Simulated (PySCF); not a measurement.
An unknown is described by computed data only.

Formula: C10H23AlN2.

* Dipole: 3.83 D [CAM-B3LYP/def2-SVPD]
* 1H NMR: chemical shifts (computed TMS as zero) by class: 3.16 (2 H), 2.00 (3 H), 1.15 (12 H), -0.72 (6 H) ppm [GIAO B3LYP/pcSseg-1 (pcSseg-2 on Al)]
* 13C NMR: chemical shifts (computed TMS as zero) by class: 176.0 (1 C), 48.6 (2 C), 26.0 (4 C), 15.7 (1 C), -12.5 (2 C) ppm [GIAO B3LYP/pcSseg-1 (pcSseg-2 on Al)]
* UV, first state: lowest singlet excitation: 5.51 eV (225 nm, f = 0.228) [TDDFT CAM-B3LYP/def2-SVPD]
* NMR, other nuclei: isotropic shieldings of nuclei other than C and H, by class: 73 (2 N), 388 (1 Al) ppm [GIAO B3LYP/pcSseg-1 (pcSseg-2 on Al)]
* Rotational structure: rotational constants A, B, C: 0.832, 0.511, 0.422 GHz [PBE0-D3(BJ)/def2-SVP]

Gas-phase values; electronic properties from PySCF, density fitting. Levels stand in brackets. Isolated species at its PBE0-D3(BJ)/def2-SVP geometry (one conformer only). NMR values are class means; diastereotopic atoms form classes of their own.

**Question.** Give a SMILES that accounts for the data.

**Answer.** 10 carbons fall into 5 classes; from least to most shielded: carbon bonded to C and 2 N (176.0 ppm), carbon bonded to 2 C, N and H (48.6 ppm, 2 C), carbon bonded to C and 3 H (26.0 ppm, 4 C, up to 2.0 ppm apart in this geometry), carbon bonded to C and 3 H (15.7 ppm), carbon bonded to Al and 3 H (-12.5 ppm, 2 C). Hydrogen classes from least to most shielded: 2 H on 2 like atoms (carbon bonded to 2 C, N and H) (3.16 ppm), 3 H on a carbon bonded to C and 3 H (2.00 ppm), 12 H on 4 like atoms (carbon bonded to C and 3 H) (1.15 ppm), 6 H on 2 like atoms (carbon bonded to Al and 3 H) (-0.72 ppm). The other shieldings belong to: 73 ppm, nitrogen bonded to Al and 2 C; 388 ppm, aluminium bonded to 2 C and 2 N. The optimised geometry has point group C1 and is an asymmetric top. Structure: AlMe2(amdiPr), `CC1[N](C(C)C)[Al]([CH3])([CH3])<-[N]=1C(C)C`. The assignments are read from this structure; whether some other isomer fits the data as well wasn't checked.

Wall times with 36 atoms in the input: B3LYP/pcSseg-1 Al:pcSseg-2 NMR shielding, 2.1 min; TDDFT CAM-B3LYP/def2-SVPD, 6.3 min; PBE0-D3(BJ)/def2-SVP geometry optimisation, 9.6 min. They ran on 2 threads of Intel Xeon Platinum 8259CL. Each time covers all that its run computed. The hosts were shared, so the times are rough.
